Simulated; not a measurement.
Task: Predict a relaxed structure of InEt2(iBu) (C8H19In), charge 0, singlet, at r2SCAN-D4/def2-SVP.

Result: 
```xyz
28

In    0.009    0.305   -0.709
C     1.463    1.827   -1.349
C     1.121    2.463   -2.700
H     2.451    1.333   -1.400
H     1.538    2.596   -0.561
H     1.880    3.202   -3.017
H     1.053    1.713   -3.506
H     0.155    2.996   -2.675
C    -0.257   -1.490   -1.951
C    -1.408   -2.404   -1.539
H     0.707   -2.032   -1.923
H    -0.369   -1.155   -2.998
H    -1.482   -3.301   -2.181
H    -1.298   -2.762   -0.502
H    -2.383   -1.891   -1.594
C    -1.196    0.581    1.122
C    -0.503    0.012    2.366
C     0.849    0.679    2.614
C    -0.349   -1.507    2.278
H    -2.180    0.102    0.975
H    -1.376    1.664    1.246
H    -1.140    0.224    3.251
H     1.557    0.454    1.793
H     1.314    0.328    3.550
H     0.756    1.776    2.670
H     0.310   -1.787    1.433
H    -1.319   -2.002    2.113
H     0.097   -1.926    3.195
```
 This is one stationary point.

In the def2 sets In takes a core potential; there is no spin–orbit coupling.

The r2SCAN-D4/def2-SVP relaxation behind this (28 atoms in its input) took 3 min (wall time) on 4 threads of Arm Neoverse V2. The command was `dft run in.yaml --threads 4 --pin off --events-out ev --progress --plain --max-ram 6963MiB`. The host was shared, so the time is rough. The program was a development build.
